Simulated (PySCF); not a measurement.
Members of one series of related molecules.

All values: PBE0/pcSseg-1 (PySCF) at GFN2-xTB geometries, gas phase, one conformer each.

Task: Rank by HOMO energy, lowest first.
A. `C#C[C@@H]1CS[Si@@H](O)C1=C`
B. `C=C(C)[C@@H]1CS[Si@@H](O)C1=C`
C. `C=C1CCS[Si@@H]1O`

Result: A (-7.03 eV), C (-6.90 eV), B (-6.71 eV).

Task: Rank by dipole moment, highest first.
A. `[CH2:1]=[C:2]1[C@@H:3]([O:4][CH3:5])[CH2:6][S:7][Si@@H:8]1[OH:9]` with C2–C3–O4–C5 -71°, S7–Si8–O9–H -35°, C1–C2–C3–O4 116°, C2–C3–C6–S7 -43°, C3–C6–S7–Si8 13°, C6–S7–Si8–O9 134°
B. `[CH:1]#[C:2][C@@H:3]1[CH2:4][S:5][Si@@H:6]([OH:7])[C:8]1=[CH2:9]` with S5–Si6–O7–H 36°, C2–C3–C4–S5 -173°, C3–C4–S5–Si6 42°, C4–S5–Si6–O7 -145°, S5–Si6–C8–C9 -179°
C. `[CH2:1]=[C:2]([CH3:3])[C@@H:4]1[CH2:5][S:6][Si@@H:7]([OH:8])[C:9]1=[CH2:10]` with C1–C2–C4–C5 21°, S6–Si7–O8–H 41°, C2–C4–C5–S6 -80°, C4–C5–S6–Si7 -19°, C5–S6–Si7–O8 -126°, S6–Si7–C9–C10 -151°
D. `[CH2:1]=[C:2]1[C@@H:3]([CH:4]2[CH2:5][CH2:6]2)[CH2:7][S:8][Si@@H:9]1[OH:10]` with C2–C3–C4–C5 -153°, S8–Si9–O10–H -42°, C1–C2–C3–C4 102°, C3–C4–C5–C6 110°, C2–C3–C7–S8 -45°, C3–C7–S8–Si9 26°
E. `[CH2:1]=[CH:2][CH2:3][C@@H:4]1[CH2:5][S:6][Si@H:7]([OH:8])[C:9]1=[CH2:10]` with C1–C2–C3–C4 116°, C2–C3–C4–C5 -66°, S6–Si7–O8–H -38°, C3–C4–C5–S6 -72°, C4–C5–S6–Si7 -39°, C5–S6–Si7–O8 140°, S6–Si7–C9–C10 -175°

Result: A (3.33 D), C (2.71 D), D (2.56 D), E (2.40 D), B (1.82 D).

All values together:

```
                        SMILES                          change     formula  μ (D)  HOMO (eV)  LUMO (eV)  lowest IAO charge (e)  highest IAO charge (e)  lowest Hirshfeld charge (e)  highest Hirshfeld charge (e)
              C=C1CCS[Si@@H]1O                          parent    C4H8OSSi   2.33      -6.90      -0.69             -0.779 (O)             +1.049 (Si)                   -0.304 (O)                   +0.382 (Si)
    C=CC[C@@H]1CS[Si@H](O)C1=C        H on C replaced by allyl   C7H12OSSi   2.40      -6.87      -0.74             -0.779 (O)             +1.043 (Si)                   -0.304 (O)                   +0.382 (Si)
C=C1[C@@H](C[SiH3])CS[Si@@H]1O      H on C replaced by CH2SiH3  C5H12OSSi2   2.48      -6.89      -0.68             -0.778 (O)             +1.035 (Si)                   -0.303 (O)                   +0.380 (Si)
  C=C1[C@@H](C2CC2)CS[Si@@H]1O          H on C replaced by cPr   C7H12OSSi   2.56      -6.80      -0.57             -0.780 (O)             +1.036 (Si)                   -0.304 (O)                   +0.380 (Si)
 C=C(C)[C@@H]1CS[Si@@H](O)C1=C  H on C replaced by isopropenyl   C7H12OSSi   2.71      -6.71      -0.71             -0.778 (O)             +1.048 (Si)                   -0.302 (O)                   +0.378 (Si)
    C#C[C@@H]1CS[Si@@H](O)C1=C      H on C replaced by ethynyl    C6H8OSSi   1.82      -7.03      -0.83             -0.778 (O)             +1.055 (Si)                   -0.302 (O)                   +0.385 (Si)
     C=C1[C@@H](OC)CS[Si@@H]1O         H on C replaced by OCH3  C5H10O2SSi   3.33      -6.70      -0.63             -0.781 (O)             +1.054 (Si)                   -0.304 (O)                   +0.374 (Si)
      C=C1[C@@H](CC)CS[Si@H]1O         H on C replaced by C2H5   C6H12OSSi   2.39      -6.81      -0.67             -0.781 (O)             +1.042 (Si)                   -0.305 (O)                   +0.383 (Si)
```

Conformers: `[CH2:1]=[C:2]1[CH2:3][CH2:4][S:5][Si@@H:6]1[OH:7]` with S5–Si6–O7–H -36°, C1–C2–C3–C4 148°, C2–C3–C4–S5 50°, C3–C4–S5–Si6 -40°, C4–S5–Si6–O7 142°; `[CH2:1]=[CH:2][CH2:3][C@@H:4]1[CH2:5][S:6][Si@H:7]([OH:8])[C:9]1=[CH2:10]` with C1–C2–C3–C4 116°, C2–C3–C4–C5 -66°, S6–Si7–O8–H -38°, C3–C4–C5–S6 -72°, C4–C5–S6–Si7 -39°, C5–S6–Si7–O8 140°, S6–Si7–C9–C10 -175°; `[CH2:1]=[C:2]1[C@@H:3]([CH2:4][SiH3:5])[CH2:6][S:7][Si@@H:8]1[OH:9]` with C2–C3–C4–Si5 -166°, S7–Si8–O9–H -45°, C1–C2–C3–C4 102°, C2–C3–C6–S7 -47°, C3–C6–S7–Si8 27°, C6–S7–Si8–O9 119°; `[CH2:1]=[C:2]1[C@@H:3]([CH:4]2[CH2:5][CH2:6]2)[CH2:7][S:8][Si@@H:9]1[OH:10]` with C2–C3–C4–C5 -153°, S8–Si9–O10–H -42°, C1–C2–C3–C4 102°, C3–C4–C5–C6 110°, C2–C3–C7–S8 -45°, C3–C7–S8–Si9 26°; `[CH2:1]=[C:2]([CH3:3])[C@@H:4]1[CH2:5][S:6][Si@@H:7]([OH:8])[C:9]1=[CH2:10]` with C1–C2–C4–C5 21°, S6–Si7–O8–H 41°, C2–C4–C5–S6 -80°, C4–C5–S6–Si7 -19°, C5–S6–Si7–O8 -126°, S6–Si7–C9–C10 -151°; `[CH:1]#[C:2][C@@H:3]1[CH2:4][S:5][Si@@H:6]([OH:7])[C:8]1=[CH2:9]` with S5–Si6–O7–H 36°, C2–C3–C4–S5 -173°, C3–C4–S5–Si6 42°, C4–S5–Si6–O7 -145°, S5–Si6–C8–C9 -179°; `[CH2:1]=[C:2]1[C@@H:3]([O:4][CH3:5])[CH2:6][S:7][Si@@H:8]1[OH:9]` with C2–C3–O4–C5 -71°, S7–Si8–O9–H -35°, C1–C2–C3–O4 116°, C2–C3–C6–S7 -43°, C3–C6–S7–Si8 13°, C6–S7–Si8–O9 134°; `[CH2:1]=[C:2]1[C@@H:3]([CH2:4][CH3:5])[CH2:6][S:7][Si@H:8]1[OH:9]` with C2–C3–C4–C5 -64°, S7–Si8–O9–H 32°, C1–C2–C3–C4 97°, C2–C3–C6–S7 -50°, C3–C6–S7–Si8 38°, C6–S7–Si8–O9 -138°.

Task: Give the shifts from the parent, `C=C1CCS[Si@@H]1O`.

Result: 
| SMILES | change in μ (D) | change in HOMO (eV) | change in LUMO (eV) |
| --- | --- | --- | --- |
| C=CC[C@@H]1CS[Si@H](O)C1=C | +0.07 | +0.03 | -0.05 |
| C=C1[C@@H](C[SiH3])CS[Si@@H]1O | +0.15 | +0.01 | +0.01 |
| C=C1[C@@H](C2CC2)CS[Si@@H]1O | +0.23 | +0.10 | +0.12 |
| C=C(C)[C@@H]1CS[Si@@H](O)C1=C | +0.38 | +0.19 | -0.02 |
| C#C[C@@H]1CS[Si@@H](O)C1=C | -0.51 | -0.13 | -0.14 |
| C=C1[C@@H](OC)CS[Si@@H]1O | +1.00 | +0.20 | +0.06 |
| C=C1[C@@H](CC)CS[Si@H]1O | +0.06 | +0.09 | +0.02 |

Run times: 8 timed runs behind this (PBE0/pcSseg-1 NMR shielding; inputs of 15 to 22 atoms) needed 31 s to 3.4 min of wall time each (median 1.9 min), on one thread of various Arm Neoverse and Intel Xeon processors. The hosts were shared with other jobs.
